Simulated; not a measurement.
Kinetic energies: the exact non-interacting value of the Kohn-Sham orbitals and orbital-free approximations, as 100 (|E| - |E exact|)/|E exact|, negative where the magnitude is too small. Species: Ca [Ar] 4s2; Rf3+ [Rn] 5f14 7s1; Cr [Ar] 3d5 4s1; Yb [Xe] 4f14 6s2. Calculated with a radial shooting solver on a logarithmic mesh with Libxc functionals: non-relativistic Kohn-Sham, exchange-only B88, spin-polarised, spherical densities, point nucleus. Every spin shell is full or empty, so the densities are truly spherical. Functionals are evaluated on that one density, not self-consistently.

[
 {"functional": "exact (hartree)", "Ca": "676.753", "Rf3+": "34335.4", "Cr": "1043.49", "Yb": "13392.3"},
 {"functional": "Thomas-Fermi", "Ca": "-6.95", "Rf3+": "-4.23", "Cr": "-6.71", "Yb": "-4.89"},
 {"functional": "von Weizsacker", "Ca": "-43.36", "Rf3+": "-67.60", "Cr": "-46.59", "Yb": "-62.92"},
 {"functional": "TF + vW", "Ca": "+49.70", "Rf3+": "+28.17", "Cr": "+46.70", "Yb": "+32.19"},
 {"functional": "TF + vW/9", "Ca": "-0.66", "Rf3+": "-0.63", "Cr": "-0.78", "Yb": "-0.77"},
 {"functional": "TF + vW/5", "Ca": "+4.38", "Rf3+": "+2.25", "Cr": "+3.97", "Yb": "+2.52"},
 {"functional": "APBEK", "Ca": "+0.20", "Rf3+": "+0.06", "Cr": "+0.08", "Yb": "-0.02"},
 {"functional": "revAPBEK", "Ca": "+0.51", "Rf3+": "+0.18", "Cr": "+0.36", "Yb": "+0.13"},
 {"functional": "Perdew 92", "Ca": "-0.64", "Rf3+": "-0.62", "Cr": "-0.77", "Yb": "-0.76"},
 {"functional": "Pearson", "Ca": "-1.41", "Rf3+": "-0.76", "Cr": "-1.37", "Yb": "-0.94"},
 {"functional": "LKT", "Ca": "+27.90", "Rf3+": "+14.43", "Cr": "+25.83", "Yb": "+16.69"},
 {"functional": "PG1", "Ca": "+22.40", "Rf3+": "+11.22", "Cr": "+20.62", "Yb": "+13.02"},
 {"functional": "DePristo-Kress", "Ca": "+0.01", "Rf3+": "-0.19", "Cr": "-0.09", "Yb": "-0.26"},
 {"functional": "Ernzerhof", "Ca": "-0.14", "Rf3+": "-0.45", "Cr": "-0.31", "Yb": "-0.55"}
]

Time and hardware: 4 timed runs behind this needed 0.13 to 0.31 s of wall time each, on one thread (processor not recorded).
